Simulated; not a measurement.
Values are calculated unless marked as measured or tabulated.
All-electron atom: Ge29+ in [He] 3d1 (not the ground configuration). Code: a radial shooting solver on a logarithmic mesh with Libxc functionals. Model: Dirac Kohn-Sham, LDA (Slater exchange, Perdew-Wang correlation), spin-unpolarised, spherical densities, finite nucleus; open shells are shared between the two j in proportion to 2j + 1; Fermi nuclear charge, rms radius 4.0742 fm.

Normalised radial functions P(r) = r R(r) (large component), r in bohr:

r	3d5/2
0.004042	0.0001
0.004976	0.0002
0.006127	0.0003
0.007604	0.0006
0.009362	0.0011
0.01153	0.0019
0.01419	0.0035
0.01761	0.0064
0.02169	0.0114
0.0267	0.0202
0.03287	0.0353
0.04047	0.0608
0.05023	0.1050
0.06185	0.1736
0.07614	0.2795
0.09375	0.4355
0.1164	0.6611
0.1433	0.9395
0.1764	1.2556
0.2172	1.5558
0.2674	1.7556
0.3318	1.7608
0.4086	1.5262
0.503	1.1087
0.6193	0.6481
0.7686	0.2794
0.9464	0.0888
1.165	0.0188

3d5/2: eigenvalue -1327.8 eV, 0 radial nodes, <r> = 0.350 bohr, 90 % of the charge inside 0.527 bohr.

Cost: the calculation behind this needed 0.02 s of wall time on one thread (processor not recorded).
